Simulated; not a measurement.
`NC(F)[SiH3]`: the same geometry under several functionals.

```yaml
crystal:
  periodic: [false, false, false]
  atoms:
    - {symbol: N, position_ang: [-0.709346, 1.106177, -0.683676]}
    - {symbol: C, position_ang: [0.455500, 0.478494, -0.215259]}
    - {symbol: F, position_ang: [1.309789, 0.039188, -1.266284]}
    - {symbol: Si, position_ang: [0.043507, -1.040192, 0.858660]}
    - {symbol: H, position_ang: [-1.314635, 0.492150, -1.210329]}
    - {symbol: H, position_ang: [-0.533610, 1.953528, -1.206653]}
    - {symbol: H, position_ang: [1.050903, 1.206171, 0.345371]}
    - {symbol: H, position_ang: [-0.942284, -1.872066, 0.117618]}
    - {symbol: H, position_ang: [-0.551143, -0.588755, 2.142393]}
    - {symbol: H, position_ang: [1.274218, -1.825893, 1.121060]}
basis:
  gaussian: {orbitals: def2-TZVPP}
hamiltonian: {xc: {name: LC-wPBE}}
output: {orbitals: {seedname: orbitals}}
```

```sh
$ dft run in.yaml --threads 4 --pin off --events-out ev --progress --plain
```

Output, abridged:

```
Functional definition: LC-wPBE
1133 factors; their error is unknown
372 factors; integrals over basis functions are off by at most 2.8e-5 eV
mean field evaluation 1: about -13212.7064 eV, gradient 4.4e1 eV
mean field evaluation 2: about -13213.8634 eV, gradient 3.9e1 eV
mean field evaluation 4: about -13216.2001 eV, gradient 2.0e0 eV
mean field evaluation 8: about -13216.2086 eV, gradient 4.2e-2 eV
mean field evaluation 16: about -13216.1783 eV, gradient 3.3e-5 eV
mean field -13216.17828790 eV, -485.6855938329 hartree, gradient 3.3e-5 eV, S^2 0.000000; 0 other end points of the search recorded, 0 dependent functions left out
reference -13216.17828791 eV, -485.6855938332 hartree; 21, 21 occupied and 198, 198 virtual orbitals, 1133 factors
Total energy: -13216.17828791 eV, -485.6855938332 hartree
```

It took 3 s on 4 threads of a server CPU on a shared host, with 0.34 GiB of host memory at the peak.

Changing it to `hamiltonian: {xc: {name: r2SCANh}, dispersion: d4}` (abridged; 5.5 s):

```
Functional definition: r2SCANh
mean field evaluation 16: about -13217.8432 eV, gradient 4.5e-5 eV
mean field -13217.84323462 eV, -485.7467794964 hartree, gradient 4.5e-5 eV, S^2 0.000000
Total energy: -13217.88581791 eV, -485.7483444033 hartree
```

Changing it to `hamiltonian: {xc: {name: B3LYP}, dispersion: d4}` and forces (abridged; 4.7 s):

```
Functional definition: B3LYP
mean field evaluation 16: about -13222.3615 eV, gradient 1.9e-5 eV
mean field -13222.36147848 eV, -485.9128218955 hartree, gradient 2.0e-5 eV, S^2 0.000000
Total energy: -13222.63125605 eV, -485.9227360383 hartree
Atom 0 force    -0.177622     0.111989    -0.103240 eV/Å
Atom 1 force    -0.011281     0.090835     0.456680 eV/Å
Atom 2 force     0.270686    -0.127274    -0.330094 eV/Å
Atom 3 force    -0.024847    -0.140078     0.098343 eV/Å
Atom 4 force    -0.019643     0.023372    -0.014635 eV/Å
Atom 5 force    -0.027724     0.011336    -0.012221 eV/Å
Atom 6 force    -0.031761    -0.042256    -0.050078 eV/Å
Atom 7 force     0.062692     0.054823     0.046637 eV/Å
Atom 8 force     0.041743    -0.034175    -0.079282 eV/Å
Atom 9 force    -0.082243     0.051427    -0.012111 eV/Å
Dipole moment:    -0.195808     0.173819     0.027639 e Å
```

The same input with `hamiltonian: {xc: {name: B2PLYP}}` (abridged; 6 s):

```
Functional definition: B2PLYP
mean field evaluation 16: about -13207.8206 eV, gradient 5.8e-5 eV
mean field -13207.82059865 eV, -485.3784544182 hartree, gradient 2.9e-6 eV, S^2 0.000000
8 core orbitals not correlated: weight in the atoms' cores, before any rotation towards them, 1.000 or more for the frozen orbitals, at most 0.000 for the correlated occupied ones
second order -25.00689050 eV of doubles, -0.00000000 eV of singles
Total energy: -13214.57261553 eV, -485.6265864615 hartree
```

Changing it to `hamiltonian: {xc: {name: wB97M-V}}` and forces (abridged; 13 s):

```
Functional definition: wB97M-V
mean field evaluation 16: about -13218.9535 eV, gradient 3.8e-5 eV
mean field -13218.95347523 eV, -485.7875800863 hartree, gradient 3.8e-5 eV, S^2 0.000000
Total energy: -13218.95352330 eV, -485.7875818527 hartree
Atom 0 force    -0.216305     0.123886    -0.133716 eV/Å
Atom 1 force     0.151196    -0.057996     0.370843 eV/Å
Atom 2 force     0.074998    -0.051993    -0.136031 eV/Å
Atom 3 force    -0.015471    -0.082468     0.046287 eV/Å
Atom 4 force     0.028419     0.021371     0.010725 eV/Å
Atom 5 force    -0.008311    -0.047231     0.016256 eV/Å
Atom 6 force    -0.052083    -0.060654    -0.061353 eV/Å
Atom 7 force     0.108851     0.104011     0.073901 eV/Å
Atom 8 force     0.073161    -0.049026    -0.153269 eV/Å
Atom 9 force    -0.144455     0.100100    -0.033643 eV/Å
Dipole moment:    -0.192630     0.170119     0.027039 e Å
```

Changing it to `hamiltonian: {xc: {name: revPBE}, dispersion: d4}` (abridged; 2.4 s):

```
Functional definition: revPBE
mean field evaluation 16: about -13218.1645 eV, gradient 1.9e-4 eV
mean field -13218.16451782 eV, -485.7585864362 hartree, gradient 3.1e-5 eV, S^2 0.000000
Total energy: -13218.72080142 eV, -485.7790294816 hartree
```

B3LYP takes the VWN-RPA correlation (the form of Gaussian; ORCA's B3LYP/G).
